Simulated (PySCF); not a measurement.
# Relativistic effects on the NMR shieldings of B(SeMe2)H3 ([H]B([H])([H])<-[Se](C)C, C2H9BSe)

Cartesian coordinates in Å; atom numbers follow the order of the lines, from 1:
```xyz
13

B     0.5512    0.7994   -1.5710
Se    0.4648    0.6864    0.5171
C     0.9617   -1.1796    0.7988
C    -1.4548    0.4661    0.7898
H     0.4877   -1.7834    0.0278
H     0.6521   -1.5016    1.7910
H     2.0429   -1.2502    0.7050
H    -1.8361   -0.2143    0.0310
H    -1.6464    0.0816    1.7898
H    -1.9177    1.4434    0.6711
H     1.7111    0.7208   -1.8094
H     0.0824    1.8614   -1.8157
H    -0.0990   -0.1300   -1.9252
```

[PySCF 2.14 with density-fitted X2C routines: GIAO shieldings; PBE0/pcJ-1 (dyall-v2z on Se), gas phase, finite nuclei, GFN2-xTB geometry] The geometry comes from tight binding, so the shape of the complex may be an artefact.

Equivalent atoms are averaged.

Isotropic shieldings, without relativity:
```tsv
atoms	σ (ppm)
Se2	1636
C3/C4	160.2
B1	125.2
H5/H6/H7/H8/H9/H10	29.89
H11/H12/H13	29.94
```

Question: Give the shieldings of the two-component calculation and the changes.

Answer: 
```tsv
atoms	place against the nearest atom past Zn	scalar change	spin change	σ, full (ppm)
Se2	itself	-12	+264	1888
C3/C4	bonded	-1.6	+8.3	166.9
B1	bonded	-1.7	+2.0	125.4
H5/H6/H7/H8/H9/H10	2 bonds away	-0.04	-0.16	29.69
H11/H12/H13	2 bonds away	-0.09	-0.30	29.56
```

Scalar change: spin-free X2C less non-relativistic. Spin change: spin–orbit X2C less spin-free X2C; at a heavy nucleus it also holds the spin-dependent field terms, which shield all compounds of the element alike (a few ppm at F already). Among H and C the largest spin change is at C3/C4 (bonded): shielded by 8.3 ppm, so its chemical shift falls against a spin-free estimate.

Question: How much does spin–orbit coupling lower the total energy, and what happens to the HOMO–LUMO gap?

Answer: With screened-nuclear spin–orbit coupling the energy falls by 1.8 eV, nearly all of it in the cores of the heavy atoms; the gap stays at 7.71 eV.

Run times: 3 timed runs behind this (PBE0/pcJ-1 Se:dyall-v2z NMR shielding; inputs of 13 atoms) needed 51 s to 2.9 min of wall time each, on one thread of Intel Xeon Platinum 8488C. The hosts were shared, so the times are rough.
